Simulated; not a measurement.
Reactions of C$_{2}$H$_{8}$BNSi (`C=C[SiH2]BN`).

Gas-phase electronic energies from the program, PBE0-D4/def2-TZVP geometries. CCSD(T)/CBS adds triple-zeta CCSD(T) − MP2 to the extrapolated MP2 energy (def2 sets, frozen cores). This one scheme is used for every species. For As, Se outer-core shells are correlated without core-valence functions, which leaves a few kJ/mol of doubt a bond. Scalar relativity is left out up to krypton. Each species was taken in one conformer, which may not be the lowest.

Problem. Order these by ΔE at CCSD(T)/CBS, lowest first. (Estimate.)
A. `C=C[SiH2]BN` + HCl → `NB[SiH2]Cl` + `C=C`
B. `C=C[SiH2]BN` + H₂Se → `NB[SiH2][SeH]` + `C=C`
C. `C=C[SiH2]BN` + H₂Se → `NB[SeH]` + `C=C[SiH3]`
D. `C=C[SiH2]BN` + `PS` → `NBPS` + `C=C[SiH3]`
E. `C=C[SiH2]BN` → `C=NB(C)[SiH3]`
F. `C=C[SiH2]BN` → `B[SiH](C)N=C`
G. `C=C[SiH2]BN` + CH₄ → `C[SiH2]BN` + `C=C`
H. `C=C[SiH2]BN` + `O[AsH2]` → `C=C[SiH2][AsH2]` + `NBO`

Solution. H (-204.7 kJ/mol), A (-97.8 kJ/mol), C (-80.9 kJ/mol), B (-68.8 kJ/mol), D (-24.0 kJ/mol), G (+8.5 kJ/mol), E (+32.2 kJ/mol), F (+130.2 kJ/mol).

Largest T1 diagnostic: 0.015, for `C=NB(C)[SiH3]`.

Wall times of runs on species here (2 to 13 atoms): PBE0-D4/def2-TZVP relaxation (17 runs), 0.65 to 80 s each on 2 to 4 threads; PBE0-D4/def2-TZVP vibrational analysis (12 runs), 1.5 s to 3.2 min each on 2 threads. They ran on various AMD EPYC, Arm Neoverse and Intel Xeon processors (where recorded). Some hosts were shared, so the times are rough. The program was a development build.
